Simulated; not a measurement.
Problem. All-electron atom: Ds96+ in [Ne] 3s2 3p2. Method: scalar-relativistic Kohn-Sham, PBE, spin-polarised, spherical densities, point nucleus; open shells are filled with parallel spins first (spin-orbit coupling, left out, can overturn this in heavy ions); computed with a radial shooting solver on a logarithmic mesh with Libxc functionals. Some entries of the table are withheld. Estimate them.

orbital  occ.  eigenvalue (eV)  <r> (bohr)
1s up       1        -194767.1     0.01007
1s down     1        -194754.3     0.01007
2s up       1        -47306.19     0.04202
2s down     1        -47296.10     0.04202
2p up       3        -38200.01     0.04201
2p down     3        -38186.51     0.04201
3s up       1              (1)         (2)
3s down     1              (3)         (4)
3p up       2        -16228.80      0.1111
3p down     0        -16183.74      0.1112
3d up       0        -14944.27      0.1004
3d down     0        -14906.50      0.1003
4s up       0              (5)      0.1987
4s down     0              (6)      0.1988

Solution. 
(1) 3s up eigenvalue (eV): -18813.09
(2) 3s up <r> (bohr): 0.1047
(3) 3s down eigenvalue (eV): -18767.68
(4) 3s down <r> (bohr): 0.1047
(5) 4s up eigenvalue (eV): -9875.659
(6) 4s down eigenvalue (eV): -9855.905

Timing: the run behind this took 0.11 s of wall time on one thread (processor not recorded).
